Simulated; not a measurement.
An input meant for H4Au2⁺ (charge 1, doublet).

```yaml
crystal:
  periodic: [false, false, false]
  atoms:
    - {symbol: Au, position_ang: [-1.276998, -1.974968, -1.200420]}
    - {symbol: Au, position_ang: [-0.049737, -0.019909, 0.086474]}
    - {symbol: H, position_ang: [-2.462800, -3.200618, -1.917641]}
    - {symbol: H, position_ang: [0.943309, 1.043518, 1.227831]}
    - {symbol: H, position_ang: [0.662669, 1.577971, 0.683430]}
    - {symbol: H, position_ang: [-1.753242, -3.419994, -2.248274]}
basis:
  gaussian: {orbitals: def2-mTZVP, nuclear_model: gaussian}
total_charge: 1
magnetization: {spin_polarized: true, initial_magnetization: 2}
hamiltonian: {xc: {name: r2SCAN50}, dispersion: d3bjatm, pseudopotentials: {relativity: scalar}}
scf: {lower_state_search: full}
```

```sh
$ dft run in.yaml --threads 4 --pin off --events-out ev --progress --plain --max-ram 3916MiB
```

It prints (some lines left out):

```
Error: a molecule whose nuclei and cores have a total charge of 42 cannot have a net charge of 1 together with 2 unpaired electrons
```

Task: What is wrong with this run?

Result: The number of unpaired electrons doesn't fit the electron count. The input was rejected before any iteration.

The calculation behind this (6 atoms in its input) lasted 0.05 s of wall time on 4 threads of Arm Neoverse V2. The host was shared with other jobs. The program was a development build.
